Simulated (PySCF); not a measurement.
A GIAO shielding run with PySCF (density fitting, scalar relativity only through the core potential, gas phase) on W(CMe)F3, C$_{2}$H$_{3}$F$_{3}$W:

```
$ OMP_NUM_THREADS=1 python probes_run.py task.json out

{"job": {"kind": "nmr", "xc": "PBE0", "basis": {"default": "pcSseg-1", "W": "def2-TZVP"}}, "charge": 0, "multiplicity": 1}
W     -0.003900     0.011200    -1.603223
C      0.004212    -0.002984     0.133402
C      0.004883    -0.011220     1.598385
H      0.536669     0.868803     1.995414
H     -1.025418     0.006965     1.989742
H      0.502037    -0.915191     1.986254
F      1.815934     0.021852    -2.046035
F     -0.925687     1.589678    -2.012238
F     -0.908740    -1.569103    -2.041693
```

Hardware: 1 thread of an x86-64 server CPU, shared host. The job also computes population analyses, field gradients.

Task: How large is the calculation?

Result: 56 electrons, 140 basis functions and 746 auxiliary functions.

Task: How long does it take?

Result: 23 s of wall time, with 14 SCF cycles and 6 response iterations. Times on a shared host scatter by some tens of per cent.

Task: And these other runs on the same molecule and hardware: GIAO shielding at wB97X-D/pcSseg-1 (def2-TZVP on W)?

Result: wB97X-D/pcSseg-1 (def2-TZVP on W): 140 functions, 21 s.
